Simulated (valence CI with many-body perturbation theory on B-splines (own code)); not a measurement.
# No⁸⁶⁺: what each term of the Hamiltonian does

Calculated by configuration interaction combined with many-body perturbation theory (CI+MBPT): six valence electrons over a frozen Dirac-Fock core [Ne], radial functions for each j: 9 s, 9 p, 8 d, 6 f, 3 g, 1 h, with the one-electron correlation potential Σ1 (screened to all orders), the two-electron term Σ2, the three-electron term Σ3, Breit, model QED; selected single and double excitations, second order for the rest, scaled by the run's own slope (own B-spline code, finite nucleus).

No measured spectrum was set against this ion. As an estimate, large intervals hold to a few tenths of a per cent, small ones and those within an open d or f shell to about a per cent. Among the levels kept, up to 1400 cm⁻¹ of a level comes from second order outside the variational space, and about a tenth of that is noise between levels of different J, which matters for small intervals.

Each rung adds one term. CI alone is the Dirac-Coulomb CI over the frozen core; QED comes last and gives the full result, which names the levels. Energies are above (3s^2 3p1/2^2 3p3/2^2) J=2 on the same rung, in eV.

Levels are named by their leading jj configuration (3d3/2^4 stands for four electrons in 3d with j = 3/2), which in mixed levels can hold well under half, so a name can repeat and another be missing.

| Level | CI alone |
| --- | --- |
| (3s^2 3p1/2^2 3p3/2^2) J=0 | 28.7 |
| (3s^2 3p1/2^2 3p3/2 3d3/2) J=2 | 363.4 |
| (3s^2 3p1/2^2 3p3/2 3d3/2) J=3 | 378.3 |
| (3s^2 3p1/2^2 3p3/2 3d3/2) J=1 | 377.1 |
| (3s^2 3p1/2^2 3p3/2 3d3/2) J=0 | 375.8 |
| (3s^2 3p1/2^2 3p3/2 3d5/2) J=4 | 727.4 |
| (3s^2 3p1/2^2 3p3/2 3d5/2) J=2 | 740.6 |
| (3s^2 3p1/2^2 3d3/2^2) J=2 | 742.6 |
| (3s^2 3p1/2^2 3p3/2 3d5/2) J=3 | 767.2 |
| (3s^2 3p1/2^2 3d3/2^2) J=0 | 779.2 |
| (3s^2 3p1/2^2 3p3/2 3d5/2) J=1 | 783.3 |
| (3s^2 3p1/2^2 3d3/2 3d5/2) J=3 | 1115.3 |
| (3s^2 3p1/2^2 3d3/2 3d5/2) J=2 | 1131.1 |
| (3s^2 3p1/2^2 3d3/2 3d5/2) J=4 | 1139.4 |
| (3s^2 3p1/2^2 3d3/2 3d5/2) J=1 | 1138.0 |
| (3s^2 3p1/2^2 3d5/2^2) J=4 | 1500.8 |

Question: What do these energies become with core correlation, Breit and QED?

Answer: (3s^2 3p1/2^2 3p3/2^2) J=0 30.3 (+1.57); (3s^2 3p1/2^2 3p3/2 3d3/2) J=2 358.0 (-5.42); (3s^2 3p1/2^2 3p3/2 3d3/2) J=3 371.3 (-6.92); (3s^2 3p1/2^2 3p3/2 3d3/2) J=1 372.0 (-5.10); (3s^2 3p1/2^2 3p3/2 3d3/2) J=0 372.6 (-3.20); (3s^2 3p1/2^2 3p3/2 3d5/2) J=4 714.8 (-12.63); (3s^2 3p1/2^2 3p3/2 3d5/2) J=2 729.0 (-11.67); (3s^2 3p1/2^2 3d3/2^2) J=2 731.8 (-10.78); (3s^2 3p1/2^2 3p3/2 3d5/2) J=3 754.4 (-12.79); (3s^2 3p1/2^2 3d3/2^2) J=0 771.5 (-7.71); (3s^2 3p1/2^2 3p3/2 3d5/2) J=1 772.8 (-10.48); (3s^2 3p1/2^2 3d3/2 3d5/2) J=3 1097.7 (-17.58); (3s^2 3p1/2^2 3d3/2 3d5/2) J=2 1114.0 (-17.11); (3s^2 3p1/2^2 3d3/2 3d5/2) J=4 1119.2 (-20.14); (3s^2 3p1/2^2 3d3/2 3d5/2) J=1 1123.5 (-14.49); (3s^2 3p1/2^2 3d5/2^2) J=4 1475.9 (-24.94).

Question: How does the ionisation energy move along the ladder, and which term matters most?

Answer: CI alone 12816, + Σ1 12817, + Σ2 12818, + Σ3 12817, + Breit 12802, + QED 12799 eV. The largest step is Breit, -14 eV. NIST lists 12800 ± 240 eV (theoretical).

Run time: the calculation behind this took 6.2 min (wall time) on one thread of Intel Xeon at 2.3 GHz. The host was shared, so the time is rough.
